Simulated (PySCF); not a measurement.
Species: C3H10FGeN.
Atom-mapped SMILES: `[CH3:1][CH2:2][NH:3][Ge@H:4]([CH3:5])[F:6]` (hydrogens: H7, H8, H9 on C1; H10, H11 on C2; H12 on N3; H13 on Ge4; H14, H15, H16 on C5)

Torsions of this conformer, `[CH3:1][CH2:2][NH:3][Ge@H:4]([CH3:5])[F:6]`: C1–C2–N3–Ge4 82°, C2–N3–Ge4–C5 171°.

The closed-shell ground state was solved at several levels (PySCF, density fitting, gas phase). One conformer (not necessarily the lowest) at the GFN2-xTB geometry, without solvent, vibrations or thermal averaging. Relativistic effects, spin–orbit coupling among them, are left out although an element past zinc is present.

```tsv
level	basis functions	total energy (Eh)	HOMO (eV)	LUMO (eV)	gap (eV)	dipole (D)
PBE0/pcSseg-1	176	-2351.1712	-6.84	0.74	7.58	3.14
B3LYP/pcJ-1 (pcSseg-1 on Ge)	276	-2351.8434	-6.58	0.49	7.07	3.12
```

Q: Estimate the row for wB97X-D/def2-SVPD, a basis of 221 functions; the other rows only guide the guess.

A: Total energy -2351.5243 Eh, HOMO -8.79 eV, LUMO 2.00 eV, gap 10.79 eV, dipole 3.21 D.

Q: Over all these levels, which gives the widest orbital gap and which the narrowest?

A: wB97X-D/def2-SVPD (range-separated hybrid) has the widest, 10.79 eV, and B3LYP/pcJ-1 (pcSseg-1 on Ge) (global hybrid, 20 % exact exchange) the narrowest, 7.07 eV. Functional and basis both differ between the two, so the spread mixes both effects.

Q: How far do the dipole and the HOMO energy spread over the levels?

A: The dipole runs from 3.12 to 3.21 D (mean 3.15 D) and the HOMO from -8.79 to -6.58 eV.

Note: wB97X-D ran without an empirical dispersion term, which enters the total energy and its gradient alone.

Cost: 3 timed runs behind this (inputs of 16 atoms) took 46 s to 2.8 min of wall time each, on one thread of Arm Neoverse N1. Of these: PBE0/pcSseg-1 NMR shielding, 46 s; TDDFT wB97X-D/def2-SVPD, 93 s. This isn't a like-for-like benchmark. The hosts were shared, so the times are rough.
